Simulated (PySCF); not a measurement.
**Extrapolating along a basis family**

System: CH₅AlOS (SMILES C[S][AlH][OH]), singlet, at a GFN2-xTB geometry (such geometries of metal compounds can be far from the true shape). Level: DF-PBE/cc-pV(D+d)Z in PySCF. Sums are taken with unrounded values, so a last digit can differ.

PySCF was given this input:
```python
from pyscf import gto, scf, dft

mol = gto.M(
    atom='''
Al   -0.314199    0.097587    1.156374
H    -1.250233   -0.341602    2.263473
O     0.878179    1.180288    1.464779
H     1.530997    1.807831    1.742811
S    -0.638200   -0.780874   -0.842939
C     0.693459   -0.011575   -1.851792
H     1.288493    0.667978   -1.246608
H     0.223481    0.526817   -2.668575
H     1.316858   -0.808516   -2.244415
''',
    basis='cc-pv(d+d)z',
    charge=0,
    spin=0,
    verbose=4,
    max_memory=1800,
)

mf = dft.RKS(mol)
mf.xc = 'pbe'
mf = mf.density_fit(auxbasis='def2-universal-jkfit')
mf.kernel()
```

The same job in three bases:

```json
[
 {"basis": "cc-pV(D+d)Z", "X": "2", "SCF energy (Eh)": "-756.592861"},
 {"basis": "cc-pV(T+d)Z", "X": "3", "SCF energy (Eh)": "-756.667982"},
 {"basis": "cc-pV(Q+d)Z", "X": "4", "SCF energy (Eh)": "-756.687999"}
]
```

**Question.** Estimate the basis-set limit.

**Answer.** For E(X) = E∞ + A exp(-bX) three points give E∞ = E3 - (E3 - E2)²/(E1 + E3 - 2 E2) = -756.687999 - (-0.020017)²/(0.055104) = -756.69527 Eh, so the largest basis still lies 7.3 mEh above this estimate. The second step gains 0.27 of the first. The exponential form is used since the steps shrink steadily here. These limits are estimates from the fitted forms, not computed values.
